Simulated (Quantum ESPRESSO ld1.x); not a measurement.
Question: These are the eigenvalues of the occupied orbitals of an atom or ion with whole-number occupations (eV). Method: scalar-relativistic Kohn-Sham, LDA (Slater exchange, Perdew-Wang correlation), spin-polarised, spherical densities, point nucleus; computed with ld1.x of Quantum ESPRESSO 7.5.

| orbital | eigenvalue |
|---|---|
| 1s down | -116021 |
| 1s up | -116021 |
| 2s up | -21690.7 |
| 2s down | -21690.7 |
| 2p up | -18014.4 |
| 2p down | -18014.4 |
| 3s up | -5472.92 |
| 3s down | -5472.63 |
| 3p up | -4453.08 |
| 3p down | -4452.78 |
| 3d up | -3570.17 |
| 3d down | -3569.92 |
| 4s up | -1390.61 |
| 4s down | -1390.39 |
| 4p up | -1057.61 |
| 4p down | -1057.40 |
| 4d up | -723.368 |
| 4d down | -723.145 |
| 4f up | -368.829 |
| 4f down | -368.514 |
| 5s up | -306.573 |
| 5s down | -305.528 |
| 5p up | -203.583 |
| 5p down | -202.224 |
| 5d up | -95.7786 |
| 5d down | -94.0724 |
| 6s up | -46.1807 |
| 6s down | -44.2625 |
| 6p up | -21.9545 |
| 6p down | -20.4018 |
| 7s up | -4.1113 |
| 7s down | -3.7527 |
| 5f up | -1.4749 |

Which element is it, and in what charge state? The configuration may be excited. Open shells, if any, are filled with parallel spins first.

Answer: Z = 92, uranium, charge 0: U in [Rn] 5f4 7s2. The list shows which subshells hold electrons but not how many an open one holds; the 1s level, -4263.7 hartree, gives Z - s = 92.3 by -(Z - s)^2/2, which with screening and relativity narrows Z to a few neighbours, and the depths of the outer levels then fix element, charge and occupations together.

Run time: the calculation behind this needed 1.1 s of wall time on one thread (processor not recorded).
